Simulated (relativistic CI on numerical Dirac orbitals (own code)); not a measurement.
# Rn²⁴⁺: computed level list

Method of calculation: Dirac-Coulomb-Breit CI, separate exchange-only KLI orbitals for each configuration, model QED (radiative potential, 1s self-energy scaled to tabulated hydrogen-like ionisation energies), unscaled Slater integrals (own radial code, finite nucleus).

Configurations in the expansion (outside the closed core [Kr] 4d10): 4f¹⁴5s², 4f¹⁴5s5p, 4f¹⁴5s5d, 4f¹³5s²5p, 4f¹⁴5s5f, 4f¹⁴5p5d, 4f¹⁴5s5g, 4f¹³5s²5d, 4f¹⁴5p², 4f¹³5p³, 4f¹³5p²5d, 4f¹⁴5d², 4f¹³5p5d², 4f¹³5d³, 4f¹⁴5f², 4f¹³5p5f², 4f¹³5d5f². Double excitations out of closed p, d and f shells are left out; levels of such configurations are missing from the list, as are those of other unlisted configurations, and high levels can miss mixing partners.

```csv
No.,Configuration,Term,J,E (cm⁻¹),%,Next component (%),Landé g,jj configuration (%)
1,4f¹⁴5s²,¹S,0,0,99,1 4f¹⁴5p² ¹S,,closed (99)
2,4f¹⁴5s5p,³P°,0,391852,100,,,5s 5p1/2 (100)
3,4f¹⁴5s5p,³P°,1,424485,78,21 ¹P°,1.389,5s 5p1/2 (98)
4,4f¹⁴5s5p,³P°,2,752793,100,,1.499,5s 5p3/2 (100)
5,4f¹⁴5s5p,¹P°,1,832281,78,22 ³P°,1.107,5s 5p3/2 (98)
6,4f¹⁴5p²,³P,0,903000,71,28 ¹S,,5p1/2^2 (99)
7,4f¹³5s²5p,³D,3,1000641,59,26 ³F,1.212,4f7/2^7 5p1/2 (99)
8,4f¹³5s²5p,³G,4,1004593,44,33 ¹G,1.075,4f7/2^7 5p1/2 (100)
9,4f¹³5s²5p,³G,3,1058106,76,17 ¹F,0.814,4f5/2^5 4f7/2^8 5p1/2 (100)
10,4f¹³5s²5p,³F,2,1067291,41,33 ¹D,0.900,4f5/2^5 4f7/2^8 5p1/2 (100)
11,4f¹⁴5p²,³P,1,1231646,100,,1.499,5p1/2 5p3/2 (100)
12,4f¹⁴5p²,¹D,2,1238131,63,33 ³P,1.164,5p1/2 5p3/2 (96)
13,4f¹³5s²5p,³G,5,1359171,99,,1.197,4f7/2^7 5p3/2 (99)
14,4f¹³5s²5p,¹D,2,1362783,50,49 ³D,1.075,4f7/2^7 5p3/2 (97)
15,4f¹³5s²5p,¹F,3,1371821,43,37 ³D,1.132,4f7/2^7 5p3/2 (99)
16,4f¹³5s²5p,³F,4,1381109,72,25 ¹G,1.178,4f7/2^7 5p3/2 (99)
17,4f¹³5s²5p,³D,1,1406736,99,1 4f¹⁴5s5d ³D,0.493,4f5/2^5 4f7/2^8 5p3/2 (99)
18,4f¹³5s²5p,³G,4,1421358,53,41 ¹G,1.037,4f5/2^5 4f7/2^8 5p3/2 (99)
19,4f¹³5s²5p,³F,2,1429888,57,25 ³D,0.846,4f5/2^5 4f7/2^8 5p3/2 (96)
20,4f¹³5s²5p,³F,3,1436696,49,27 ¹F,0.993,4f5/2^5 4f7/2^8 5p3/2 (99)
21,4f¹⁴5s5d,³D,1,1488964,99,1 4f¹³5s²5p ³D,0.497,5s 5d3/2 (99)
22,4f¹⁴5s5d,³D,2,1499709,76,17 ¹D,1.153,5s 5d3/2 (88)
23,4f¹⁴5s5d,³D,3,1554544,100,,1.332,5s 5d5/2 (100)
24,4f¹⁴5p²,³P,2,1555767,37,33 4f¹⁴5s5d ¹D,1.218,5s 5d5/2 (54)
25,4f¹⁴5p²,¹S,0,1643998,71,28 ³P,,5p3/2^2 (99)
26,4f¹⁴5s5d,¹D,2,1649773,45,28 4f¹⁴5p² ¹D,1.124,5p3/2^2 (50)
27,4f¹⁴5p5d,³F°,2,1905451,77,19 ¹D°,0.753,5p1/2 5d3/2 (99)
28,4f¹⁴5p5d,³D°,1,1980505,55,26 ¹P°,0.817,5p1/2 5d3/2 (99)
29,4f¹⁴5p5d,³F°,3,2009311,59,21 ¹F°,1.111,5p1/2 5d5/2 (96)
30,4f¹⁴5p5d,³P°,2,2012116,47,32 ³D°,1.276,5p1/2 5d5/2 (100)
31,4f¹³5s²5d,³P°,2,2086305,71,23 ³D°,1.383,4f7/2^7 5d3/2 (96)
32,4f¹³5s²5d,³H°,5,2097521,52,40 ¹H°,1.029,4f7/2^7 5d3/2 (99)
33,4f¹³5s²5d,³F°,3,2107470,42,42 ³D°,1.159,4f7/2^7 5d3/2 (99)
34,4f¹³5s²5d,³G°,4,2112647,43,27 ³F°,1.068,4f7/2^7 5d3/2 (98)
35,4f¹³5s²5d,³P°,1,2149537,65,34 ³D°,1.149,4f5/2^5 4f7/2^8 5d3/2 (59)
36,4f¹³5s²5d,³H°,4,2152878,84,9 ¹G°,0.842,4f5/2^5 4f7/2^8 5d3/2 (96)
37,4f¹³5s²5d,³H°,6,2159758,99,1 4f¹³5p²5d ³H°,1.164,4f7/2^7 5d5/2 (99)
38,4f¹³5s²5d,³F°,2,2160365,61,22 ³D°,0.895,4f5/2^5 4f7/2^8 5d3/2 (77)
39,4f¹³5s²5d,¹D°,2,2164989,83,10 ³P°,1.054,4f7/2^7 5d5/2 (77)
40,4f¹³5s²5d,³G°,3,2172184,67,22 ³D°,0.908,4f5/2^5 4f7/2^8 5d3/2 (79)
41,4f¹³5s²5d,³F°,4,2177348,58,38 ¹G°,1.145,4f7/2^7 5d5/2 (97)
42,4f¹³5s²5d,¹F°,3,2178547,64,28 ³D°,1.083,4f7/2^7 5d5/2 (79)
43,4f¹³5s²5d,³G°,5,2180303,81,18 ¹H°,1.161,4f7/2^7 5d5/2 (98)
44,4f¹³5s²5d,¹P°,1,2190909,82,9 ³D°,0.988,4f7/2^7 5d5/2 (52)
45,4f¹³5s²5d,³P°,0,2201554,99,1 4f¹³5p²5d ³P°,,4f5/2^5 4f7/2^8 5d5/2 (99)
```

Energies count from the lowest computed level; ° marks odd parity. Filled j subshells are mostly left out of the jj labels.

The mean weight of the leading LS term, summed over parents, in these 45 levels is 70 %, and that of the leading jj configuration (from the same eigenvectors) 92 %, so jj coupling describes them better and the LS labels are nominal.

At this charge energies of transitions that change n are usually good to better than 1 %, and those within a shell (Δn = 0) to a few per cent.

LS names give the leading component of a level, which can be under half, so a name can repeat, a term be missing and a line seem to break the LS rules.

Timing: the run behind this needed 2.5 s of wall time on one thread of Arm Neoverse V2. The host was shared with other jobs, which can slow a run.
